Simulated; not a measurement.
Values are calculated unless marked as measured or tabulated.
Excited configurations of Db II: one electron is placed in a higher orbital outside [Rn] 5f14 6d2 7s1. The ground configuration is [Rn] 5f14 6d2 7s2. Code: a radial shooting solver on a logarithmic mesh with Libxc functionals. Model: Dirac Kohn-Sham, PBEsol, spin-unpolarised, spherical densities, point nucleus; open shells fill j = l - 1/2 first. Excitation = E - E(ground); binding = E(ion) - E, where the ion is the core of charge +2; n* = 2/sqrt(2 binding) in atomic units, and the quantum defect is n - n*.

| outer orbital | excitation (eV) | binding (eV) | quantum defect | eigenvalue (eV) |
|---|---|---|---|---|
| 6f5/2 | 13.271 | 3.613 | 2.119 | -2.495 |
| 7p1/2 | 5.202 | 11.683 | 4.842 | -8.719 |
| 7d3/2 | 11.718 | 5.166 | 3.754 | -3.809 |
| 7f5/2 | 14.402 | 2.483 | 2.318 | -1.839 |

The Delta-SCF ionisation energy is 16.884 eV (NIST Atomic Spectra Database: 14 eV, theoretical). Self-interaction in the functional shifts the binding energies and quantum defects, so they are the method's values and not measured ones. Spin polarisation and multiplet splitting are left out, so open shells lie too high by an amount that depends on their filling.

Beside tabulated values, note that spin-unpolarised runs miss the spin-polarisation part of the exchange energy of open shells.

Run times: 6 timed runs behind this took 0.27 to 0.32 s of wall time each (median 0.3 s), on one thread of Intel Xeon Platinum 8488C. The hosts were shared with other jobs, which can slow a run.
